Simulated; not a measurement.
The numbers below are computed, except where a source is named.
Minus the highest occupied eigenvalue as an estimate of the ionisation energy, Bi20+ to Bi39+. The LB94 potential has the -1/r tail that LDA and GGA lack but no energy functional. Code: a radial shooting solver on a logarithmic mesh with Libxc functionals. Model: scalar-relativistic Kohn-Sham, LB94 model potential, spin-polarised, spherical densities, finite nucleus; open shells are filled with parallel spins first (spin-orbit coupling, left out, can overturn this in heavy ions); Fermi nuclear charge, rms radius 5.5211 fm.

| species | configuration | HOMO | -e(HOMO) (eV) | <r> (bohr) | IE, NIST (eV) | kind |
|---|---|---|---|---|---|---|
| Bi20+ | [Kr] 4d10 4f14 5s2 5p1 | 5p up | 518.92 | 0.824 | 550 | theory |
| Bi21+ | [Kr] 4d10 4f14 5s2 | 5s | 623.88 | 0.753 | 620 | theory |
| Bi22+ | [Kr] 4d10 4f13 5s2 | 5s down | 659.15 | 0.743 | 660 | theory |
| Bi23+ | [Kr] 4d10 4f13 5s1 | 5s up | 691.74 | 0.737 | 690 | theory |
| Bi24+ | [Kr] 4d10 4f13 | 4f down | 778.23 | 0.413 | 750 | theory |
| Bi25+ | [Kr] 4d10 4f12 | 4f down | 828.92 | 0.407 | 810 | theory |
| Bi26+ | [Kr] 4d10 4f11 | 4f down | 880.73 | 0.401 | 870 | theory |
| Bi27+ | [Kr] 4d10 4f10 | 4f down | 933.65 | 0.396 | 930 | theory |
| Bi28+ | [Kr] 4d10 4f9 | 4f down | 987.64 | 0.391 | 990 | theory |
| Bi29+ | [Kr] 4d10 4f8 | 4f down | 1042.7 | 0.385 | 1060 | theory |
| Bi30+ | [Kr] 4d10 4f7 | 4f up | 1108.7 | 0.380 | 1120 | theory |
| Bi31+ | [Kr] 4d10 4f6 | 4f up | 1166.4 | 0.375 | 1180 | theory |
| Bi32+ | [Kr] 4d10 4f5 | 4f up | 1225.2 | 0.370 | 1250 | theory |
| Bi33+ | [Kr] 4d10 4f4 | 4f up | 1285.0 | 0.366 | 1310 | theory |
| Bi34+ | [Kr] 4d10 4f3 | 4f up | 1345.8 | 0.362 | 1380 | theory |
| Bi35+ | [Kr] 4d10 4f2 | 4f up | 1407.6 | 0.358 | 1440 | theory |
| Bi36+ | [Kr] 4d10 4f1 | 4f up | 1470.4 | 0.353 | 1500 | theory |
| Bi37+ | [Kr] 4d10 | 4d | 1794.0 | 0.374 | 1784 | theory |
| Bi38+ | [Kr] 4d9 | 4d down | 1854.4 | 0.371 | 1840 | theory |
| Bi39+ | [Kr] 4d8 | 4d down | 1915.3 | 0.369 | 1902 | theory |

Reference values: NIST Atomic Spectra Database (exp. = measured, semi-emp. = semi-empirical, theory = theoretical value adopted there). Open shells are spherical and high-spin; term and fine-structure splittings are not resolved. Spin-orbit splitting is averaged out at the scalar-relativistic level.

Cost: 20 timed runs behind this needed 0.15 to 0.21 s of wall time each (median 0.18 s), on one thread (processor not recorded).
